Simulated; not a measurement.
Values are calculated unless marked as measured or tabulated.
Problem. All-electron atom: Np45+ in [Kr] 4d10 4f2. Level of theory: non-relativistic Kohn-Sham, TPSS, spin-polarised, spherical densities, point nucleus; open shells are filled with parallel spins first (spin-orbit coupling, left out, can overturn this in heavy ions); meta-GGA in the generalised Kohn-Sham scheme; relativity is left out, which matters for an element this heavy (a radial shooting solver on a logarithmic mesh with Libxc functionals). Some entries of the table are withheld. Estimate them.

orbital,occ.,eigenvalue (hartree),<r^2> (bohr^2)
1s down,1,-3850.293,0.0003529
1s up,1,-3850.293,0.0003529
2s up,1,-729.3301,0.005416
2s down,1,-729.3245,0.005416
2p up,3,-708.0149,0.003978
2p down,3,-708.0114,0.003977
3s up,1,-237.4631,0.03200
3s down,1,-237.2975,0.03197
3p up,3,-227.2779,0.02915
3p down,3,-227.1274,0.02913
3d up,5,-208.4290,0.02202
3d down,5,-208.3189,0.02199
4s up,1,(1),(2)
4s down,1,(3),(4)
4p up,3,(5),0.1248
4p down,3,(6),0.1250
4d up,5,-92.18018,0.1177
4d down,5,-92.00421,0.1180
4f up,2,-81.19372,0.09724
4f down,0,-80.96850,0.09752

Solution. 
(1) 4s up eigenvalue (hartree): -105.4864
(2) 4s up <r^2> (bohr^2): 0.1268
(3) 4s down eigenvalue (hartree): -105.3366
(4) 4s down <r^2> (bohr^2): 0.1270
(5) 4p up eigenvalue (hartree): -100.7540
(6) 4p down eigenvalue (hartree): -100.5973

Cost: the calculation behind this needed 0.16 s (wall time) on one thread (processor not recorded).
